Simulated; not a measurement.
Reaction (redistribution): `O[SiH2][SnH2][SiH3]` + `C[SiH](O)S` → `C[SiH](O)[SiH2]O` + `[SiH3][SnH2][SH]`

Computed with an electronic-structure code on PBE0-D4/def2-TZVP structures; ΔE is electronic, products minus reactants. CBS: MP2 limit from def2 TZ/QZ plus the TZ coupled-cluster correction, frozen cores. Functionals use def2-TZVPP. def2 core potentials past Kr. For Sn outer-core shells are correlated without core-valence functions, which leaves a few kJ/mol of doubt a bond. One conformer a species, not always the lowest.

`O[SiH2][SnH2][SiH3]`:

```xyz
12

O     1.227    0.894    2.201
Si    1.568    1.059    0.591
Sn    0.341   -0.703   -0.830
Si   -2.205   -0.504   -0.623
H     1.468    0.068    2.622
H     3.035    0.971    0.336
H     1.104    2.421    0.229
H     0.815   -2.271   -0.323
H     0.797   -0.560   -2.474
H    -2.643    0.851   -1.052
H    -2.613   -0.708    0.792
H    -2.894   -1.516   -1.468
```

`C[SiH](O)S`:

```xyz
10

C     1.337   -0.104    0.323
Si   -0.497    0.152    0.335
O    -1.160   -1.344    0.158
S    -1.163    1.508   -1.182
H     1.858    0.843    0.479
H     1.626   -0.798    1.117
H     1.662   -0.525   -0.631
H    -0.968    0.819    1.578
H    -2.107   -1.383    0.014
H    -0.588    0.832   -2.191
```

`C[SiH](O)[SiH2]O`:

Z-matrix (Å, degrees):
```
C
Si 1 1.861
H 1 1.093 2 110.6
H 1 1.093 2 110.2 3 -119.3
H 1 1.092 2 111.2 3 120.6
O 2 1.656 1 108.8 3 177.2
Si 2 2.354 1 114.6 3 -66.5
H 2 1.494 1 108.7 3 56.6
H 6 0.961 2 114.6 1 145.5
O 7 1.667 2 100.3 1 -139.8
H 7 1.493 2 115.3 1 101.1
H 7 1.495 2 113.9 1 -22.1
H 10 0.958 7 118.3 2 178.8
```

`[SiH3][SnH2][SH]`:

Cartesian coordinates in Å:
```
Si -0.839 -1.226 -0.879
Sn 0.466 0.797 -0.007
S 0.624 0.478 2.381
H -0.110 -2.473 -0.535
H -0.977 -1.128 -2.356
H -2.188 -1.251 -0.259
H -0.326 2.285 -0.295
H 2.052 0.899 -0.640
H 1.298 1.620 2.589
```

```tsv
level	ΔE (kJ/mol)
ωB97M-V	51.0
MP2/CBS(def2)	53.7
```

(1) What does CCSD(T)/CBS give? (Best estimate.)

Largest T1 diagnostic among the species: 0.013.

Results:

(1) The calculation gave: +48.0 kJ/mol. The listed levels differ from it by 3.0, 5.7 kJ/mol.

In def2-TZVPP, CCSD(T) changes the Hartree–Fock value by +5.9 kJ/mol (the triples alone add +0.4 kJ/mol) and MP2 changes it by +11.6 kJ/mol.

CCSD(T)/CBS has its own doubt, a few kJ/mol and more with outer-core shells, so smaller differences from it don't rank the levels.

Wall-clock times of runs on species here (9 to 13 atoms): PBE0-D4/def2-TZVPP single point (4 runs), 3.8 to 6 s each on 2 to 4 threads; B97M-V/def2-TZVPP single point (2 runs), 12 to 16 s each on 2 threads; wB97M-V/def2-TZVPP single point (4 runs), 12 to 85 s each on 2 to 4 threads; PBE0-D4/def2-TZVP relaxation (4 runs), 32 to 71 s each on 2 to 4 threads; CCSD(T)/def2-TZVPP single point (4 runs), 1.9 to 4.5 min each on 2 to 4 threads; PBE0-D4/def2-TZVP vibrational analysis (2 runs), 2.5 to 5.4 min each on 2 threads. They ran on various AMD EPYC, Arm Neoverse and Intel Xeon processors. The hosts were shared with other jobs. The program was a development build.
